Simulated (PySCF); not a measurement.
MAt for M along the halogens

PBE0 with double-zeta basis sets in PySCF, for the lowest determinant that a PBE0 search found; no spin–orbit coupling. De refers to high-spin ground-configuration atoms. A positive dipole means M(−)At(+).

```
 M       basis  state (unpaired electrons)  Re (Å)  ωe (cm⁻¹)  De (eV)  μ (D)
 F    def2-SVP      singlet (closed shell)   2.037        590     2.53   2.80
Cl    def2-SVP      singlet (closed shell)   2.459        356     2.14   2.07
Br    def2-SVP      singlet (closed shell)   2.593        241     1.98   1.55
 I  cc-pVDZ-PP      singlet (closed shell)   2.784        189     1.78   0.71
At    def2-SVP      singlet (closed shell)   2.874        158     1.70    n/a
```

By what factor does the harmonic wavenumber vary along the series?

At PBE0 it runs from 158 cm⁻¹ (At2) to 590 cm⁻¹ (AtF), a factor of 3.73.

The rows differ in basis set, which adds steps of its own.

Down a group the atoms grow and get heavier, so bonds lengthen and wavenumbers fall; this series shows no clear exception.

These are scalar-relativistic numbers at best; spin–orbit coupling would shift them, the dissociation energy most.
